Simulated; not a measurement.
Rf0.25+, configuration [Rn] 5f14 6d2.75 7s1 (fractional occupations, a model configuration).

Method: scalar-relativistic Kohn-Sham, PBE, spin-unpolarised, spherical densities, finite nucleus; Fermi nuclear charge, rms radius 5.95 fm (estimated from 0.836 A^(1/3) + 0.57 fm); computed with a radial shooting solver on a logarithmic mesh with Libxc functionals.

Energy parts (Ry):
total: -76921.4561
kinetic: 96204.3370
electron-nucleus: -199997.4997
Hartree: 28056.8614
exchange-correlation: -1185.1548

Orbitals (lengths in bohr, moments of r in powers of bohr):
orbital  occ.  eigenvalue (Ry)       <r^4>   <1/r>
1s          2        -11586.80   9.865e-08   156.3
2s          2        -2276.998  0.00001262   36.93
2p          6        -1794.326  0.00001338   28.35
3s          2        -596.7460   0.0004447   13.40
3p          6        -466.3019   0.0005948   11.05
3d         10        -374.1370   0.0004697   10.07
4s          2        -162.6679    0.008481   5.874
4p          6        -120.2958     0.01274   4.963
4d         10        -85.16405     0.01556   4.467
4f         14        -50.57047     0.01512   4.123
5s          2        -38.56113      0.1324   2.743
5p          6        -24.80605      0.2309   2.302
5d         10        -12.53235      0.4310   1.943
6s          2         -5.74080       3.054   1.171
6p          6         -2.53288       8.893  0.8860
5f         14         -1.35959       2.362   1.406
7s          1         -0.51930       231.0  0.3834
6d       2.75         -0.24610       207.2  0.4683

The highest occupied level is 6d at -3.348 eV. The electron density at the nucleus is 1.951e+07 e/bohr^3 (large components only).

The run behind this took 0.19 s of wall time on one thread (processor not recorded).
